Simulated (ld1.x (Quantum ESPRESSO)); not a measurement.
## PBE PAW dataset for F, non-relativistic all-electron reference.

ld1.x (Quantum ESPRESSO) 7.5 input, shortened:

```
&input
   title='F', zed=9., rel=0, dft='PBE', iswitch=3,
   config='[He] 2s2 2p5 3d-2'
 /
 &inputp
   pseudotype=3, lpaw=.true., tm=.true., lloc=-2, rcloc=0.60,
   nlcc=.true., new_core_ps=.true., rcore=0.70,
   which_augfun='PSQ', rmatch_augfun_nc=.true.
 /
6
2S  1  0   2.00   0.00  0.75  0.80  0.0
2S  1  0   0.00  -1.35  0.75  0.80  0.0
2P  2  1   5.00   0.00  1.55  1.80  0.0
2P  2  1   0.00   1.05  1.55  1.80  0.0
3D  3  2  -2.00   0.05  1.75  1.85  0.0
3D  3  2  -2.00   2.60  1.75  1.85  0.0
 &test
   configts(1)='2s2 2p5'
 /
```

Results:

```json
{"Largest excitation error": "+345 meV (all-electron minus pseudo) for 2s2 2p2, out of 7 test configurations", "Lowest eigenvalue of the overlap operator": "-1.09 (p channel); it is negative, so in a basis up to 400 Ry S is not positive definite and the file is unfit for use", "Density cutoff estimated by the generator": "429 Ry"}
```

The ghost test of this file was not conclusive. Its overlap operator is not positive definite in a basis up to 400 Ry (lowest eigenvalue p -1.09), so the file is unfit for use: the generalised eigenproblem breaks down once the basis is large enough, and its test numbers describe a broken file.

Generation and tests took about 1.5 s on one core of a shared server CPU.
